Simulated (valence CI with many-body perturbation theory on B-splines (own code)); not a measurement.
Forbidden lines of Sg99+

Level of theory: relativistic CI+MBPT: five valence electrons over a frozen Dirac-Fock core [He], a basis of 9 s, 9 p, 8 d, 6 f, 3 g, 1 h functions for each j, with the one-electron correlation potential Σ1 (screened to all orders), the two-electron term Σ2, the three-electron term Σ3, Breit, model QED; selected single and double excitations, second order for the rest (own B-spline code, finite nucleus).

The last digits are not significant, and no measured levels were compared; by estimate large intervals hold to a few tenths of a per cent, small ones and those within an open d or f shell to about a per cent. Among the levels kept, up to 1500 cm⁻¹ of a level comes from second order outside the variational space, and about a tenth of that is noise between levels of different J, which matters for small intervals.

Lines 51 to 78 of 78 in falling wavelength, among levels below 236920 × 10³ cm⁻¹, chosen from the decays that carry over 1 % of a level's rate. Wavelengths and rates use the calculated energies. Electric multipoles are in the length gauge, E1 and E2 with the static RPA response of the core. Weak lines are less certain than strong ones. Lines between different terms over intervals too small for the method are left out, as are lines whose strength nearly cancels. The highest levels of a list are the least certain.

Levels are named by their leading jj configuration (3d3/2^4 stands for four electrons in 3d with j = 3/2), which in mixed levels can hold well under half, so a name can repeat and another be missing. Letters in brackets count levels of one name in rising energy.

```
λ vac (Å)                               Upper                       Lower  Type   A (s⁻¹)  Branch %
   0.6186  (2s^2 2p1/2 2p3/2 3p3/2) J=1/2 [a]  (2s^2 2p1/2 2p3/2^2) J=3/2    E2  7.21e+12       7.6
   0.6185  (2s^2 2p1/2 2p3/2 3p3/2) J=3/2 [a]  (2s^2 2p1/2 2p3/2^2) J=3/2    E2  3.01e+12       3.1
   0.6184      (2s^2 2p1/2 2p3/2 3p3/2) J=7/2  (2s^2 2p1/2 2p3/2^2) J=3/2    E2  1.02e+12       1.1
   0.6160  (2s^2 2p1/2 2p3/2 3p3/2) J=1/2 [b]  (2s^2 2p1/2 2p3/2^2) J=5/2    E2  1.64e+13      13.9
   0.6155  (2s^2 2p1/2 2p3/2 3p3/2) J=1/2 [b]  (2s^2 2p1/2 2p3/2^2) J=3/2    E2  9.11e+12       7.7
   0.5990      (2s^2 2p1/2 2p3/2 3d5/2) J=9/2  (2s^2 2p1/2 2p3/2^2) J=5/2    M2  1.47e+12      44.8
   0.5990      (2s^2 2p1/2 2p3/2 3d5/2) J=9/2  (2s^2 2p1/2 2p3/2^2) J=5/2    E3  9.88e+10       3.0
   0.5989  (2s^2 2p1/2 2p3/2 3d5/2) J=7/2 [a]  (2s^2 2p1/2 2p3/2^2) J=3/2    M2  1.23e+12       1.3
   0.4577          (2s^2 2p1/2^2 4p3/2) J=3/2  (2s^2 2p1/2^2 2p3/2) J=3/2    E2  5.06e+12       2.6
   0.4511          (2s^2 2p1/2^2 4f7/2) J=7/2  (2s^2 2p1/2^2 2p3/2) J=3/2    E2  5.63e+13       3.9
   0.4391  (2s^2 2p1/2 2p3/2 3p3/2) J=5/2 [a]  (2s^2 2p1/2^2 2p3/2) J=3/2    E2  2.40e+12       2.6
   0.4391  (2s^2 2p1/2 2p3/2 3p3/2) J=5/2 [a]  (2s^2 2p1/2^2 2p3/2) J=3/2    M1  1.91e+12       2.1
   0.4390  (2s^2 2p1/2 2p3/2 3p3/2) J=1/2 [a]  (2s^2 2p1/2^2 2p3/2) J=3/2    E2  5.57e+12       5.9
   0.4390  (2s^2 2p1/2 2p3/2 3p3/2) J=1/2 [a]  (2s^2 2p1/2^2 2p3/2) J=3/2    M1  1.29e+12       1.4
   0.4390  (2s^2 2p1/2 2p3/2 3p3/2) J=3/2 [a]  (2s^2 2p1/2^2 2p3/2) J=3/2    E2  1.09e+13      11.2
   0.4389      (2s^2 2p1/2 2p3/2 3p3/2) J=7/2  (2s^2 2p1/2^2 2p3/2) J=3/2    E2  1.26e+13      12.9
   0.4382  (2s^2 2p1/2 2p3/2 3p3/2) J=3/2 [b]  (2s^2 2p1/2^2 2p3/2) J=3/2    M1  1.94e+12       2.1
   0.4382  (2s^2 2p1/2 2p3/2 3p3/2) J=3/2 [b]  (2s^2 2p1/2^2 2p3/2) J=3/2    E2  1.83e+12       2.0
   0.4382  (2s^2 2p1/2 2p3/2 3p3/2) J=5/2 [b]  (2s^2 2p1/2^2 2p3/2) J=3/2    E2  1.06e+13      11.0
   0.4375  (2s^2 2p1/2 2p3/2 3p3/2) J=1/2 [b]  (2s^2 2p1/2^2 2p3/2) J=3/2    E2  7.11e+12       6.0
   0.4307      (2s 2p1/2^2 2p3/2 3p3/2) J=7/2  (2s^2 2p1/2^2 2p3/2) J=3/2    M2  9.12e+11       1.0
   0.4289      (2s^2 2p1/2 2p3/2 3d5/2) J=9/2  (2s^2 2p1/2^2 2p3/2) J=3/2    E3  4.02e+11      12.3
   0.4282  (2s 2p1/2^2 2p3/2 3d3/2) J=5/2 [a]  (2s^2 2p1/2^2 2p3/2) J=3/2    E2  5.65e+13       6.6
   0.4281      (2s 2p1/2^2 2p3/2 3d3/2) J=7/2  (2s^2 2p1/2^2 2p3/2) J=3/2    E2  9.61e+13      21.4
   0.4281  (2s 2p1/2^2 2p3/2 3d3/2) J=3/2 [a]  (2s^2 2p1/2^2 2p3/2) J=3/2    E2  2.00e+13       1.2
   0.4260  (2s 2p1/2^2 2p3/2 3d3/2) J=3/2 [b]  (2s^2 2p1/2^2 2p3/2) J=3/2    E2  7.30e+13       4.1
   0.4259  (2s 2p1/2^2 2p3/2 3d3/2) J=5/2 [b]  (2s^2 2p1/2^2 2p3/2) J=3/2    E2  4.84e+13       4.2
   0.4257  (2s 2p1/2^2 2p3/2 3d3/2) J=1/2 [b]  (2s^2 2p1/2^2 2p3/2) J=3/2    E2  9.63e+13       5.0
```

Run time: the run behind this took 2.8 min on one thread of Intel Xeon Platinum 8581C (Emerald Rapids). The host was shared with other jobs, which can slow a run.
